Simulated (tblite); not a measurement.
C₄H₇GeP.
SMILES with atom numbers: `[PH2:1][GeH:2]1[CH:3]=[CH:4][CH:5]=[CH:6]1` (hydrogens: H7, H8 on P1; H9 on Ge2; H10 on C3; H11 on C4; H12 on C5; H13 on C6)

Computed with GFN2-xTB (tblite), gas phase: L-BFGS steps from a force-field or distance-geometry start until the largest atomic force falls under 0.01 eV/Å.

At the end of the run (lengths in Å): P1–H7 1.389, Ge2–C6 1.961, Ge2–C3 1.967, P1–H8 1.389, Ge2–H9 1.519, P1–Ge2 2.318, C3–H10 1.077, P1–Ge2–C3 118.7°, P1–Ge2–C6 115.4°, Ge2–C3–C4 108.4°, C3–C4–C5 117.9°, P1–Ge2–C3–C4 116°, Ge2–C3–C4–C5 1°, C3–C4–C5–C6 0°, H13–C6–Ge2–P1 60°, H7–P1–Ge2–C3 -43°.

Problem. These geometries were met on the way; a selection of coordinates is given. Order them by energy above the end point, lowest first.
A. P1–H7 1.396, Ge2–C6 1.953, Ge2–C3 1.951, P1–H8 1.389, Ge2–H9 1.509, P1–Ge2 2.309, C3–H10 1.067, P1–Ge2–C3 110.1°, P1–Ge2–C6 111.4°, Ge2–C3–C4 110.3°, C3–C4–C5 116.6°, P1–Ge2–C3–C4 111°, Ge2–C3–C4–C5 0°, C3–C4–C5–C6 0°, H13–C6–Ge2–P1 69°, H7–P1–Ge2–C3 -37°
B. P1–H7 1.455, Ge2–C6 1.897, Ge2–C3 1.908, P1–H8 1.448, Ge2–H9 1.545, P1–Ge2 2.296, C3–H10 1.077, P1–Ge2–C3 110.6°, P1–Ge2–C6 111.7°, Ge2–C3–C4 110.3°, C3–C4–C5 116.1°, P1–Ge2–C3–C4 112°, Ge2–C3–C4–C5 -1°, C3–C4–C5–C6 1°, H13–C6–Ge2–P1 68°, H7–P1–Ge2–C3 -37°
C. P1–H7 1.388, Ge2–C6 1.957, Ge2–C3 1.959, P1–H8 1.387, Ge2–H9 1.515, P1–Ge2 2.314, C3–H10 1.078, P1–Ge2–C3 112.9°, P1–Ge2–C6 112.9°, Ge2–C3–C4 108.3°, C3–C4–C5 117.9°, P1–Ge2–C3–C4 111°, Ge2–C3–C4–C5 3°, C3–C4–C5–C6 -1°, H13–C6–Ge2–P1 66°, H7–P1–Ge2–C3 -38°
D. P1–H7 1.392, Ge2–C6 1.959, Ge2–C3 1.960, P1–H8 1.389, Ge2–H9 1.526, P1–Ge2 2.327, C3–H10 1.079, P1–Ge2–C3 112.9°, P1–Ge2–C6 112.5°, Ge2–C3–C4 108.5°, C3–C4–C5 117.6°, P1–Ge2–C3–C4 110°, Ge2–C3–C4–C5 3°, C3–C4–C5–C6 -1°, H13–C6–Ge2–P1 66°, H7–P1–Ge2–C3 -37°
E. P1–H7 1.380, Ge2–C6 1.961, Ge2–C3 1.955, P1–H8 1.375, Ge2–H9 1.515, P1–Ge2 2.324, C3–H10 1.078, P1–Ge2–C3 111.5°, P1–Ge2–C6 111.9°, Ge2–C3–C4 109.5°, C3–C4–C5 117.2°, P1–Ge2–C3–C4 110°, Ge2–C3–C4–C5 2°, C3–C4–C5–C6 -1°, H13–C6–Ge2–P1 67°, H7–P1–Ge2–C3 -37°

Solution. C (0.014 eV), D (0.026 eV), E (0.045 eV), A (0.091 eV), B (0.222 eV).

```csv
step,E above end (eV),"rms distance from the end, all atoms (Å)",largest force (eV/Å),rms shift of all bonds from the end (Å)
12,0.014,0.103,0.142,0.003
6,0.026,0.112,0.154,0.005
4,0.045,0.117,0.536,0.006
2,0.091,0.125,0.465,0.008
0,0.222,0.133,1.182,0.036
```

Rows stand in the order of the answer.

The GFN2-xTB geometry optimisation behind this (13 atoms in its input) took 0.51 s (wall time) on one thread of Arm Neoverse N1, with a peak memory of 0.18 GiB. The host was shared with other jobs, which can slow a run.
